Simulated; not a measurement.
Reaction (ligand exchange at the Al–C bond): `[CH3][Al]([NH2])[NH2]` + NH₃ → `[NH2][Al]([NH2])[NH2]` + CH₄

Calculated with an electronic-structure code (gas phase, PBE0-D4/def2-TZVP geometries, no zero-point term in ΔE). CCSD(T)/CBS adds triple-zeta CCSD(T) − MP2 to the extrapolated MP2 energy (def2 sets, frozen cores). This one scheme is used for every species. Functionals use def2-TZVPP. HSE06 is defined as in plane-wave codes. Each species was taken in one conformer, which may not be the lowest.

`[CH3][Al]([NH2])[NH2]`:

```xyz
11

C     1.401    0.070    1.013
Al   -0.179   -0.014   -0.126
N    -1.449    1.218   -0.004
N    -0.378   -1.316   -1.314
H     1.976   -0.859    0.985
H     1.135    0.261    2.057
H     2.071    0.877    0.702
H    -2.288    1.261   -0.558
H    -1.425    1.989    0.642
H     0.288   -2.057   -1.452
H    -1.153   -1.429   -1.945
```

NH₃:

Z-matrix (Å, degrees):
```
N
H 1 1.013
H 1 1.013 2 107.1
H 1 1.013 2 107.1 3 -114.5
```

`[NH2][Al]([NH2])[NH2]`:

Cartesian coordinates in Å:
```
N -0.621 1.441 -0.821
Al 0.000 0.000 0.001
N -1.086 -1.352 0.359
N 1.707 -0.089 0.462
H -0.051 2.165 -1.224
H -1.595 1.655 -0.952
H -0.871 -2.117 0.975
H -2.009 -1.467 -0.024
H 2.345 0.689 0.467
H 2.181 -0.925 0.758
```

CH₄:

Cartesian coordinates in Å:
```
C 0.000 0.000 0.000
H -0.763 -0.756 -0.185
H 0.494 0.254 -0.937
H 0.735 -0.390 0.704
H -0.466 0.892 0.418
```

| level | ΔE (kJ/mol) | difference from CCSD(T)/CBS |
| --- | --- | --- |
| revPBE-D4 | -75.9 | 7.7 |
| BLYP-D4 | -83.0 | 0.6 |
| PBE0-D4 | -78.2 | 5.4 |
| HSE06-D4 | -78.0 | 5.6 |
| PBE-QIDH | -82.7 | 0.9 |
| r2SCAN | -83.7 | -0.1 |
| PBE0 | -78.3 | 5.3 |
| BHLYP | -89.5 | -5.9 |
| CAM-B3LYP | -87.5 | -3.9 |
| LC-ωPBE | -82.8 | 0.8 |
| HF/def2-SVP | -93.2 | -9.6 |
| CCSD/def2-SVP | -85.8 | -2.2 |
| CCSD(T)/def2-SVP | -84.3 | -0.7 |
| SCS-MP2/def2-TZVPP | -87.3 | -3.7 |
| CCSD/def2-TZVPP | -84.8 | -1.2 |
| MP2/CBS(def2) | -86.0 | -2.4 |
| CCSD(T)/CBS | -83.6 | 0 |

Largest T1 diagnostic among the species: 0.010.

From PBE to PBE0 (25 % exact exchange), in def2-TZVPP and without D4, ΔE moves by −3.4 kJ/mol. In def2-TZVPP, CCSD(T) changes the Hartree–Fock value by +11.1 kJ/mol (the triples alone add +1.7 kJ/mol) and MP2 changes it by +8.7 kJ/mol.

CCSD(T)/CBS has its own doubt, a few kJ/mol and more with outer-core shells, so smaller differences from it don't rank the levels.

Wall-clock times of runs on species here (4 to 11 atoms): BLYP-D4/def2-TZVPP single point (4 runs), 0.25 to 1.6 s each; PBE0-D4/def2-TZVPP single point (4 runs), 0.25 to 1.9 s each; LC-wPBE/def2-TZVPP single point (2 runs), 0.75 to 1.6 s each; PBE-D4/def2-TZVPP single point (4 runs), 0.3 to 1.9 s each; PBE0-D4/def2-TZVP relaxation (4 runs), 0.85 to 14 s each; PBE0-D4/def2-TZVP vibrational analysis (4 runs), 1.7 to 95 s each. They ran on 2 to 4 threads of AMD EPYC 7R13 or Arm Neoverse V1 (where recorded). Some hosts were shared with other jobs. The program was a development build.
